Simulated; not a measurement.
Input:

Input:
```yaml
crystal:
  periodic: [false, false, false]
  atoms:
    - {symbol: Hf, position_ang: [-0.00000000, -0.00000000, -0.21219238]}
    - {symbol: F, position_ang: [0.00000000, 0.00000000, 1.69753905]}
basis:
  gaussian:
    orbitals: def2-TZVP
hamiltonian:
  xc: {name: wB97X-V}
magnetization: {spin_polarized: true, initial_magnetization: 3}
relax: {f_tol: 0.003, max_steps: 100}
```

Task: Predict the final energy.

Result: -147.76277 Eh (wB97X-V/def2-TZVP). The basis has 71 functions.

The spin state was set by rule; other spins were not relaxed.
